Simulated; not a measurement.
A set of 12 reactions (group exchange), with CCSD(T)/CBS values in kJ/mol:

```tsv
reaction	ΔE
`C[Si](C)(F)[SeH]` + `BF` → `C[Si](C)(F)BF` + H₂Se	106.5
`Cc1cccs1` + `FCS[SiH3]` → `CC(F)S[SiH3]` + `c1ccsc1`	-6.9
`BN[SiH](C)Cl` + `COC(C)=O` → `CO[SiH](C)Cl` + `BNC(C)=O`	-10.5
`B[CH](Cl)[GaH2]` + `F[SiH3]` → `B[CH]([GaH2])[SiH2]F` + HCl	-85.2
`Cl[SiH2][GeH3]` + `BN` → `N[BH][GeH3]` + `[SiH3]Cl`	18.3
`NC([SiH3])[SiH2]O` + `[SiH3]Br` → `O[SiH2][SiH2]Br` + `NC[SiH3]`	3.9
`[SiH3][Al]1[O][SiH2]1` + `F[SiH2]P` → `F[SiH]([SiH3])P` + `[O]1[AlH][SiH2]1`	16.4
`C[C](=N)[AlH2]` + SiH₄ → `N=[C]([AlH2])[SiH3]` + CH₄	-14.4
`CSS[SiH2][SiH3]` + `FC([SiH3])S` → `FC([SiH3])[SiH2][SiH3]` + `CSSS`	57.3
`OB([SiH3])CF` + `C#CCOCF` → `OB([SiH3])OCF` + `C#CCCF`	-175.5
`F[SiH2]C(F)[SiH3]` + SiH₄ → `FC([SiH3])[SiH2][SiH3]` + H–F	128.3
`[F][Al]1[CH2][SiH2]1` + SiH₄ → `[SiH3][Al]1[CH2][SiH2]1` + H–F	160.8
```

Program: an electronic-structure code. Geometries: PBE0-D4/def2-TZVP. ΔE: electronic, gas phase. CBS: MP2 limit from def2 TZ/QZ plus the TZ coupled-cluster correction, frozen cores. This one scheme is used for every species. DFT in def2-TZVPP. For Br, Ga, Ge, Se outer-core shells are correlated without core-valence functions, which leaves a few kJ/mol of doubt a bond. Scalar relativity is left out up to krypton. Each species was taken in one conformer, which may not be the lowest. Close contacts that the SMILES don't draw, and that count in the energies: Ga···Cl 2.52 Å in `B[CH](Cl)[GaH2]`.

Question: Give the mean, mean absolute and largest difference (level minus CCSD(T)/CBS, kJ/mol) for: r2SCAN-D4, PBE0-D4, ωB97M-V, r2SCAN, HF/def2-TZVPP, MP2/def2-TZVPP, SCS-MP2/def2-TZVPP, CCSD(T)/def2-TZVPP, HF/def2-QZVPP, MP2/def2-QZVPP, SCS-MP2/def2-QZVPP, HF/CBS(def2), MP2/CBS(def2), CCSD/CBS(def2). (Estimate.)

Answer: the program gave:
| level | mean | mean absolute | largest |
| --- | --- | --- | --- |
| r2SCAN-D4 | 0.5 | 3.0 | 8.9 |
| PBE0-D4 | -2.6 | 6.3 | -16.8 |
| ωB97M-V | 2.1 | 3.4 | 8.9 |
| r2SCAN | 0.8 | 3.4 | 10.1 |
| HF/def2-TZVPP | 5.1 | 8.7 | 38.9 |
| MP2/def2-TZVPP | 3.0 | 4.5 | 8.8 |
| SCS-MP2/def2-TZVPP | 3.8 | 4.6 | 14.9 |
| CCSD(T)/def2-TZVPP | 0.6 | 1.7 | -4.4 |
| HF/def2-QZVPP | 5.3 | 9.2 | 41.3 |
| MP2/def2-QZVPP | 2.7 | 4.2 | 11.3 |
| SCS-MP2/def2-QZVPP | 3.5 | 4.4 | 14.7 |
| HF/CBS(def2) | 5.3 | 9.2 | 41.6 |
| MP2/CBS(def2) | 2.4 | 4.0 | 13.2 |
| CCSD/CBS(def2) | 0.2 | 1.6 | 5.1 |

The largest T1 diagnostic in the set is 0.016, for `[SiH3][Al]1[O][SiH2]1` (customary mark 0.02).

CCSD(T)/CBS is a level of theory with its own doubt, and the functionals carry their triple-zeta basis error, so these figures describe this set and don't rank the functionals.

Wall times of runs on species here (2 to 14 atoms): PBE0-D4/def2-TZVPP single point (44 runs), 0.15 to 13 s each on 2 to 4 threads, plus one NVIDIA H100 GPU for 3 of the runs; wB97M-V/def2-TZVPP single point (44 runs), 0.55 to 23 s each on 2 to 4 threads, plus one NVIDIA H100 GPU for 3 of the runs; MP2/def2-QZVPP single point (34 runs), 3.9 to 46 s each on 2 to 4 threads, plus one NVIDIA H100 GPU for 3 of the runs; PBE0-D4/def2-TZVP vibrational analysis (32 runs), 1.2 s to 4.2 min each on 2 to 4 threads, plus one NVIDIA H100 GPU for one of the runs. They ran on various AMD EPYC, Arm Neoverse and Intel Xeon processors (where recorded). Some hosts and some GPUs were shared with other jobs. The program was a development build.
